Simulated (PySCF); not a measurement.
Species: C3H7ClGeO2.
SMILES with atom numbers: `[Cl:1][CH2:2][GeH:3]1[O:4][CH2:5][CH2:6][O:7]1` (hydrogens: H8, H9 on C2; H10 on Ge3; H11, H12 on C5; H13, H14 on C6)

Method: PySCF, PBE0-D3(BJ)/def2-SVP geometry optimisation, gas phase; density fitting, grid level 1; the optimiser is geomeTRIC in internal coordinates, started from a GFN2-xTB structure with every atom displaced at random (about 0.01 Å).

Step 0: E = -76324.9335 eV
```
atom  x, y, z in Å  |  force x, y, z in eV/Å
Cl1     3.6893   -1.0699   -0.1921   -0.124   0.183  -0.090
C2      2.3766    0.1480   -0.3836   -0.288  -0.911   1.216
Ge3     0.6329   -0.7419    0.0969    1.272   0.319   0.002
O4     -0.2910    0.0642    1.3638   -1.051   0.521   0.206
C5     -1.4792    0.6564    0.8012    0.902  -0.204   0.485
C6     -1.8018   -0.0100   -0.5332    0.342  -0.202  -0.227
O7     -0.5778   -0.4186   -1.1375   -0.844   0.214  -0.639
H8      2.6225    0.9940    0.2725   -0.203  -0.028   0.091
H9      2.3773    0.4939   -1.3958   -0.083   0.256  -1.046
H10     0.8300   -2.1996    0.4845    0.097  -0.235  -0.061
H11    -1.2969    1.7267    0.6670    0.029   0.386  -0.079
H12    -2.2936    0.5415    1.5255   -0.171  -0.033   0.066
H13    -2.3320    0.6834   -1.2200    0.146  -0.202   0.203
H14    -2.4495   -0.8876   -0.3556   -0.025  -0.065  -0.127
```

Step 1: E = -76325.0401 eV
```
atom  x, y, z in Å  |  force x, y, z in eV/Å
Cl1     3.7428   -0.9301   -0.2117   -0.108   0.015   0.033
C2      2.2993    0.1176   -0.3431    0.279   0.029  -0.310
Ge3     0.6494   -0.8202    0.1063   -0.572   0.320   0.003
O4     -0.2958    0.0391    1.3858    0.205  -0.324  -0.302
C5     -1.4044    0.6803    0.7945   -0.045  -0.005  -0.002
C6     -1.7627   -0.0129   -0.5327    0.005   0.045   0.059
O7     -0.5833   -0.4536   -1.1669    0.386  -0.133   0.317
H8      2.4334    0.9728    0.3323   -0.044   0.026   0.032
H9      2.2460    0.4948   -1.3814   -0.073  -0.071   0.227
H10     0.8382   -2.3083    0.4443   -0.021   0.092  -0.022
H11    -1.1755    1.7493    0.6198    0.030   0.002  -0.032
H12    -2.2554    0.6317    1.4947   -0.015   0.046  -0.032
H13    -2.2847    0.6876   -1.2057   -0.035  -0.022   0.028
H14    -2.4406   -0.8677   -0.3426    0.008  -0.019   0.001
```

Task: Estimate the geometry and energy of step 2. (The exact step hangs on the optimiser's Hessian estimate; all steps are aligned on step 1, rigid shifts and turns removed.)

Result: E = -76325.0553 eV, largest force 0.163 eV/Å
```
atom  x, y, z in Å  |  force x, y, z in eV/Å
Cl1     3.7284   -0.9400   -0.2067   -0.050   0.023   0.007
C2      2.3012    0.1228   -0.3443    0.101  -0.024  -0.036
Ge3     0.6439   -0.8100    0.1034   -0.104   0.125  -0.003
O4     -0.2964    0.0261    1.3808    0.016  -0.109  -0.027
C5     -1.4006    0.6788    0.7929   -0.031   0.008  -0.007
C6     -1.7594   -0.0174   -0.5290   -0.038   0.042   0.005
O7     -0.5759   -0.4529   -1.1613    0.085  -0.029   0.056
H8      2.4322    0.9761    0.3357   -0.008   0.002   0.002
H9      2.2389    0.5004   -1.3751   -0.013  -0.008   0.017
H10     0.8308   -2.2940    0.4319    0.011  -0.019   0.007
H11    -1.1612    1.7448    0.6115    0.027  -0.006  -0.017
H12    -2.2541    0.6419    1.4903    0.005   0.034  -0.005
H13    -2.2877    0.6789   -1.2008   -0.027  -0.020   0.002
H14    -2.4333   -0.8750   -0.3358    0.027  -0.019  -0.002
```

The energy changes by -0.0153 eV. The first-order estimate −F·Δx gives -0.0245 eV and the mean of the old and new forces, exact on a quadratic surface, -0.0152 eV. The step makes an angle of 61° with the force vector and moves no atom by more than 0.020 Å.

The cost below is that of the whole optimisation. On one thread, AMD EPYC 9R45 (x86_64), shared host with 96 logical CPUs at a one-minute load of 56, this took 60 s wall and 0.65 GiB of memory at its peak.
